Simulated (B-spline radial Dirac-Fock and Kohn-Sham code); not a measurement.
## Kohn-Sham estimates against Dirac-Fock for the levels of Fm³⁺

System: fermium as Fm³⁺, configuration [Rn] 5f11.

The density-functional columns are spherical, spin-unpolarised Dirac-Kohn-Sham results without Breit or QED terms: −ε is minus the orbital energy of the initial state and ΔSCF the difference of two total energies. The reference in the last column comes from Dirac-Fock (average of configuration) total-energy differences with a finite nucleus, the Breit interaction including its frequency dependence, and self-energy and vacuum-polarisation corrections. All numbers are from a B-spline atomic structure program, in eV; a selection of levels is shown. The Kohn-Sham columns are given as differences from the reference. For the 1s level of heavy atoms much of the gap between ΔSCF and the reference is the Breit and QED part, -991.4 eV here; for other levels the error of the functional can be larger.

```csv
level,LDA −ε − DF,LDA ΔSCF − DF,PBE −ε − DF,PBE ΔSCF − DF,Dirac-Fock
K,+109.9,+999.2,+211.0,+1104.2,141956.5
L1,-183.0,-9.8,-165.6,+7.2,27621.9
L2,-91.3,+139.5,-82.1,+148.6,26678.5
L3,-156.6,+11.0,-153.6,+13.9,20903.9
M1,-125.4,-73.7,-120.8,-69.2,7252.5
M2,-96.2,-39.4,-94.1,-37.4,6822.8
M3,-100.8,-54.2,-100.3,-53.8,5452.8
M4,-74.9,-17.9,-75.2,-18.2,4792.2
M5,-79.0,-25.2,-79.3,-25.6,4531.9
N1,-75.4,-53.0,-73.4,-51.0,1996.3
N2,-63.2,-40.5,-62.3,-39.6,1796.9
N3,-61.6,-41.7,-60.9,-41.0,1421.9
N4,-45.8,-25.5,-45.8,-25.5,1109.1
N5,-45.5,-25.9,-45.5,-25.9,1042.5
O1,-29.9,-18.3,-30.3,-18.7,494.5
O2,-23.9,-12.5,-24.5,-13.2,410.7
O3,-25.9,-15.5,-25.9,-15.5,315.4
O4,-15.6,-5.7,-15.7,-5.8,190.9
O5,-15.6,-5.9,-15.7,-6.0,176.5
"O6,7",-4.9,+3.3,-5.1,+3.1,39.64
P1,-9.8,-2.2,-10.2,-2.6,98.92
P2,-5.7,+1.5,-6.1,+1.1,71.23
P3,-4.9,+1.6,-5.2,+1.2,54.66
```

Values without a named source are computed, but for edge energies of neutral atoms, which are taken from tables.
